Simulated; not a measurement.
Z-matrix (Å, degrees):
```
C
Se 1 1.923
C 1 1.528 2 113.3
F 1 1.372 2 113.6 3 132.2
Si 1 1.863 2 119.4 3 -74.2
H 2 1.470 1 95.9 3 147.6
H 3 1.088 1 112.4 2 139.2
H 3 1.085 1 118.6 2 3.9
H 5 1.477 1 118.3 2 -154.8
H 5 1.475 1 119.3 2 -4.0
```

Total charge 0; spin multiplicity 1.

(1) List the CAM-B3LYP/def2-TZVPP orbital energies in eV (the Gaussian-basis code of the program). (Estimate.)

Answers

(1) Computed: Occupied: -12353.00, -1801.33, -1582.17, -1420.40, -1420.36, -1420.30, -673.48, -281.67, -279.08, -214.77, -158.91, -158.81, -158.59, -145.95, -101.28, -101.27, -101.25, -59.74, -59.72, -59.54, -59.45, -59.42, -35.04, -24.24, -21.56, -18.17, -16.95, -15.34, -14.93, -14.26, -13.25, -12.32, -11.75, -11.25, -9.90, -8.79, -8.08. Lowest empty: 0.44, 1.13, 1.70, 1.86, 2.21, 2.64, 3.43, 3.83.
